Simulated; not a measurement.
Polarisability of the thorium ion Th+, [Rn] 6d1 7s2, at imaginary frequency. All-electron calculation, non-relativistic Kohn-Sham, LB94 model potential, spin-polarised, spherical densities, point nucleus; open shells are filled with parallel spins first (spin-orbit coupling, left out, can overturn this in heavy ions); relativity is left out, which matters for an element this heavy. Program: a radial shooting solver on a logarithmic mesh with Libxc functionals. Response by self-consistent Sternheimer equations with the Hartree and adiabatic LDA kernel.

w (hartree),alpha1(iw) (bohr^3)
0.00266,108.5
0.0143,107.6
0.0360,102.9
0.0697,90.49
0.118,70.19
0.186,48.51
0.280,31.61
0.413,20.43
0.605,13.25
0.892,8.391
1.35,4.980
2.12,2.687
3.59,1.274
6.94,0.4720
17.5,0.1083

Static values: alpha1 = 108.5 bohr^3 (16.08 angstrom^3; uncoupled 219.7). C6 = 1556, triple-dipole C9 = 118000 atomic units. One-pole (London) frequency 4 C6 / (3 alpha1^2) = 0.176 hartree, against 0.444 for minus the highest occupied eigenvalue.

The run behind this took 1.9 s of wall time on one thread (processor not recorded).
